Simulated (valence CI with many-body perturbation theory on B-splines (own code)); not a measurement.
# Ra75+: what each term of the Hamiltonian does

Computed by valence CI with perturbative core correlation (CI+MBPT): three valence electrons over a frozen Dirac-Fock core [Ne], a basis of 11 s, 11 p, 9 d, 7 f, 5 g, 2 h, 1 i functions for each j, with the one-electron correlation potential Σ1, the two-electron term Σ2, the three-electron term Σ3, Breit, model QED; selected CI, second order for the rest (own B-spline code, finite nucleus).

The last digits are not significant, and no measured levels were compared; by estimate large intervals hold to a few tenths of a per cent, small ones and those within an open d or f shell to about a per cent.

Each rung adds one term. CI alone is the Dirac-Coulomb CI over the frozen core; QED comes last and gives the full result, which names the levels. Energies are above (3s^2 3p1/2) J=1/2 on the same rung, in eV.

Levels are named by their leading jj configuration (3d3/2^4 stands for four electrons in 3d with j = 3/2), which in mixed levels can hold well under half, so a name can repeat and another be missing. Letters in brackets count levels of one name in rising energy.

| Level | CI alone | + Σ1 | + Σ2 | + Σ3 | + Breit | Full |
| --- | --- | --- | --- | --- | --- | --- |
| (3s 3p1/2^2) J=1/2 | 225.3 | 225.0 | 224.9 | 224.9 | 233.1 | 224.5 |
| (3s^2 3p3/2) J=3/2 | 852.8 | 853.1 | 853.3 | 853.3 | 843.7 | 844.2 |
| (3s 3p1/2 3p3/2) J=3/2 [a] | 1038.3 | 1038.3 | 1038.6 | 1038.7 | 1036.9 | 1029.0 |
| (3s 3p1/2 3p3/2) J=5/2 | 1063.3 | 1063.3 | 1063.4 | 1063.5 | 1060.4 | 1052.4 |
| (3s 3p1/2 3p3/2) J=3/2 [b] | 1085.8 | 1085.8 | 1085.8 | 1085.8 | 1081.4 | 1075.1 |
| (3s 3p1/2 3p3/2) J=1/2 | 1100.4 | 1100.4 | 1100.0 | 1100.0 | 1098.5 | 1090.4 |
| (3s^2 3d3/2) J=3/2 | 1152.2 | 1152.2 | 1151.6 | 1151.5 | 1143.0 | 1139.6 |
| (3s 3p1/2 3d3/2) J=3/2 [a] | 1299.8 | 1299.5 | 1299.6 | 1299.6 | 1298.6 | 1287.4 |
| (3p1/2^2 3p3/2) J=3/2 | 1318.5 | 1318.1 | 1317.9 | 1317.9 | 1320.2 | 1306.2 |
| (3s^2 3d5/2) J=5/2 | 1323.8 | 1324.1 | 1323.7 | 1323.7 | 1308.8 | 1307.6 |
| (3s 3p1/2 3d3/2) J=5/2 | 1329.0 | 1328.7 | 1328.6 | 1328.6 | 1324.6 | 1314.5 |
| (3s 3p1/2 3d3/2) J=1/2 | 1362.3 | 1362.0 | 1361.5 | 1361.4 | 1359.1 | 1349.0 |
| (3s 3p1/2 3d3/2) J=3/2 [b] | 1375.5 | 1375.2 | 1374.5 | 1374.5 | 1373.2 | 1361.9 |
| (3s 3p1/2 3d5/2) J=5/2 [a] | 1513.8 | 1513.7 | 1513.6 | 1513.6 | 1506.6 | 1497.0 |
| (3s 3p1/2 3d5/2) J=7/2 | 1535.0 | 1535.0 | 1534.7 | 1534.7 | 1526.0 | 1516.4 |
| (3s 3p1/2 3d5/2) J=5/2 [b] | 1546.6 | 1546.5 | 1546.2 | 1546.1 | 1538.4 | 1528.8 |
| (3s 3p1/2 3d5/2) J=3/2 | 1550.0 | 1550.0 | 1549.5 | 1549.4 | 1543.1 | 1533.2 |
| (3p1/2^2 3d3/2) J=3/2 | 1576.4 | 1575.7 | 1575.2 | 1575.2 | 1580.7 | 1562.1 |
| (3p1/2^2 3d5/2) J=5/2 | 1783.7 | 1783.3 | 1782.6 | 1782.5 | 1783.3 | 1765.1 |
| (3s 3p3/2^2) J=5/2 | 1905.6 | 1905.9 | 1906.2 | 1906.2 | 1894.2 | 1886.7 |
| (3s 3p3/2^2) J=1/2 | 1952.0 | 1952.3 | 1952.3 | 1952.3 | 1941.6 | 1934.1 |
| (3s 3p3/2^2) J=3/2 | 1961.9 | 1962.2 | 1961.9 | 1961.9 | 1950.5 | 1942.9 |
| (3p1/2 3p3/2^2) J=5/2 | 2147.9 | 2147.9 | 2148.1 | 2148.1 | 2139.6 | 2126.6 |
| (3p1/2 3p3/2^2) J=3/2 | 2156.5 | 2156.4 | 2156.3 | 2156.3 | 2151.3 | 2136.3 |
| (3s 3p3/2 3d3/2) J=1/2 [a] | 2175.8 | 2175.8 | 2175.8 | 2175.8 | 2167.6 | 2155.8 |
| (3s 3p3/2 3d3/2) J=3/2 [a] | 2181.4 | 2181.4 | 2181.3 | 2181.2 | 2169.6 | 2159.4 |
| (3s 3p3/2 3d3/2) J=1/2 [b] | 2184.3 | 2184.3 | 2184.2 | 2184.2 | 2175.5 | 2163.1 |
| (3s 3p3/2 3d3/2) J=7/2 | 2191.8 | 2191.8 | 2191.8 | 2191.8 | 2177.5 | 2168.0 |
| (3s 3p3/2 3d3/2) J=5/2 [a] | 2191.7 | 2191.7 | 2191.5 | 2191.4 | 2180.6 | 2169.1 |
| (3s 3p3/2 3d3/2) J=3/2 [b] | 2228.6 | 2228.6 | 2228.1 | 2228.0 | 2215.7 | 2205.8 |
| (3s 3p3/2 3d3/2) J=5/2 [b] | 2242.6 | 2242.6 | 2241.9 | 2241.9 | 2229.8 | 2219.3 |

Q: How does the ionisation energy move along the ladder, and which term matters most?

A: CI alone 10384, + Σ1 10385, + Σ2 10385, + Σ3 10385, + Breit 10366, + QED 10365 eV. The largest step is Breit, -19 eV. NIST lists 10360 ± 100 eV (theoretical).

The run behind this took 92 s of wall time on one thread of Arm Neoverse V1. The host was shared with other jobs, which can slow a run.
